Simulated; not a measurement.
A nudged elastic band was laid between two geometries of AlH3Se (5 atoms, charge 0, multiplicity 1).

Computed with an electronic-structure code, RKS PBE-D4/def2-SVP.

```json
{
 "movable images": "5",
 "climbing image": "yes",
 "spring": "5.0 eV/Å²",
 "optimiser": "quadratic models (default)",
 "start path": "IDPP",
 "force threshold": "0.03 eV/Å",
 "iteration limit": "60",
 "end points": "relaxed"
}
```

First end point:

```xyz
5
Properties=species:S:1:pos:R:3
Al -0.439 -0.536 0.167
Se 0.870 1.358 0.527
H -1.242 -1.078 1.433
H -0.478 -1.193 -1.287
H 1.339 1.375 -0.883
```

Last end point:

```xyz
5
Properties=species:S:1:pos:R:3
Al -0.358 -0.586 -0.212
Se 1.104 1.210 -0.474
H -1.019 -0.853 1.215
H -0.617 -1.469 -1.514
H 0.939 1.624 0.944
```

Problem. Which bonds break or form, and what moves?

Solution. No bond is made or broken. The dihedral H4–Al1–Se2–H5 goes from 0 to 179°. The two ends are copies of one structure, up to a mirror image or an exchange of like atoms.

Problem. What energy profile does the band end with?

Solution. The forces met the threshold. The highest image is number 3 of 0 to 6, 34.1 kJ/mol above the ends, which have the same energy within 2 meV. A vibrational analysis at the climbing image gives one clearly imaginary mode, 388i cm⁻¹: a first-order saddle point.

```json
{"image": "0", "path coordinate (Å)": "0.00", "energy (kJ/mol)": "0.0", "dihedral H4–Al1–Se2–H5 (°)": "0"}
{"image": "1", "path coordinate (Å)": "0.50", "energy (kJ/mol)": "8.3", "dihedral H4–Al1–Se2–H5 (°)": "30"}
{"image": "2", "path coordinate (Å)": "0.99", "energy (kJ/mol)": "25.3", "dihedral H4–Al1–Se2–H5 (°)": "61"}
{"image": "3", "path coordinate (Å)": "1.49", "energy (kJ/mol)": "34.1", "dihedral H4–Al1–Se2–H5 (°)": "90"}
{"image": "4", "path coordinate (Å)": "1.98", "energy (kJ/mol)": "25.5", "dihedral H4–Al1–Se2–H5 (°)": "120"}
{"image": "5", "path coordinate (Å)": "2.47", "energy (kJ/mol)": "8.7", "dihedral H4–Al1–Se2–H5 (°)": "149"}
{"image": "6", "path coordinate (Å)": "2.96", "energy (kJ/mol)": "0.0", "dihedral H4–Al1–Se2–H5 (°)": "179"}
```

Problem. What is the geometry of the highest image?

Solution. 
```xyz
5
Properties=species:S:1:pos:R:3
Al -0.304 -0.611 0.099
Se 1.432 0.976 0.405
H -1.582 -0.586 1.060
H -0.186 -1.704 -1.062
H 0.690 1.851 -0.545
```

Problem. What are the harmonic wavenumbers there?

Solution. 388i, 357, 424, 472, 611, 779, 1871, 1885, 2333 cm⁻¹.

Time of the run: 32 s on 1 thread of Arm Neoverse V2, on a shared host, peak memory 0.11 GiB.
